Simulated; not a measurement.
Reaction (substitution at a C–O bond): `CC(F)OCCF` + `NBO` → `NBOCCF` + `CC(O)F`

Program: an electronic-structure code. Geometries: PBE0-D4/def2-TZVP. ΔE: electronic, gas phase. CCSD(T)/CBS is the MP2 limit (def2-TZVPP, def2-QZVPP) plus CCSD(T) − MP2 in def2-TZVPP, frozen cores. This one scheme is used for every species. DFT in def2-TZVPP. One conformer a species, not always the lowest.

`CC(F)OCCF`:

Z-matrix (Å, degrees):
```
C
C 1 1.499
H 1 1.091 2 109.4
H 1 1.090 2 109.9 3 119.8
H 1 1.090 2 109.9 3 -120.0
F 2 1.395 1 108.8 3 63.4
O 2 1.371 1 109.4 3 -56.7
H 2 1.099 1 113.0 3 179.5
C 7 1.414 2 115.9 1 -170.5
C 9 1.515 7 111.5 2 -91.5
H 9 1.092 7 107.0 2 149.5
H 9 1.097 7 110.7 2 31.7
F 10 1.383 9 108.1 7 -171.3
H 10 1.091 9 111.9 7 69.2
H 10 1.093 9 110.2 7 -52.7
```

`NBO`:

```xyz
7

N     0.275    0.739   -0.720
B    -0.140   -0.043    0.360
O    -0.083   -1.408    0.244
H     0.614    0.342   -1.580
H     0.259    1.742   -0.701
H    -0.537    0.485    1.364
H    -0.388   -1.856    1.034
```

`NBOCCF`:

Cartesian coordinates in Å:
```
N 0.854 -0.759 -2.332
B 0.891 -0.184 -1.059
O 0.092 -0.707 -0.079
C 0.022 -0.113 1.191
C -1.275 0.623 1.376
F -1.314 1.741 0.565
H 1.420 -0.426 -3.089
H 0.244 -1.523 -2.567
H 1.626 0.736 -0.828
H 0.859 0.577 1.348
H 0.081 -0.902 1.950
H -1.377 0.952 2.415
H -2.122 -0.015 1.108
```

`CC(O)F`:

Cartesian coordinates in Å:
```
C -0.916 -0.382 -0.262
C 0.502 -0.034 0.082
O 0.612 1.331 0.222
F 0.845 -0.650 1.281
H -1.581 0.017 0.505
H -1.183 0.052 -1.225
H -1.032 -1.465 -0.312
H 1.218 -0.425 -0.653
H 1.536 1.556 0.362
```

| level | ΔE (kcal/mol) |
| --- | --- |
| PBE0 | 0.5 |
| SCS-MP2/def2-TZVPP | 1.3 |

Task: What does CCSD(T)/CBS give? (An estimate is asked.)

Result: Computed: +1.5 kcal/mol. The listed levels differ from it by -1.0, -0.2 kcal/mol.

Largest T1 diagnostic among the species: 0.012.

In def2-TZVPP, CCSD(T) changes the Hartree–Fock value by +0.9 kcal/mol (the triples alone add +0.2 kcal/mol) and MP2 changes it by +0.9 kcal/mol.

CCSD(T)/CBS has its own doubt, a few kJ/mol and more with outer-core shells, so smaller differences from it don't rank the levels.

Wall-clock times of runs on species here (7 to 15 atoms): PBE0-D4/def2-TZVPP single point (4 runs), 1.8 to 10 s each on 2 to 4 threads, plus one NVIDIA H100 GPU for one of the runs; MP2/def2-QZVPP single point (3 runs), 4 to 53 s each on 2 to 4 threads, plus one NVIDIA H100 GPU for one of the runs; PBE0-D4/def2-TZVP relaxation (4 runs), 15 to 64 s each on 2 to 4 threads, plus one NVIDIA H100 GPU for one of the runs; PBE0-D4/def2-TZVP vibrational analysis (2 runs), 62 s to 3.9 min each on 2 threads. They ran on various AMD EPYC, Arm Neoverse and Intel Xeon processors (where recorded). Some hosts and some GPUs were shared with other jobs. The program was a development build.
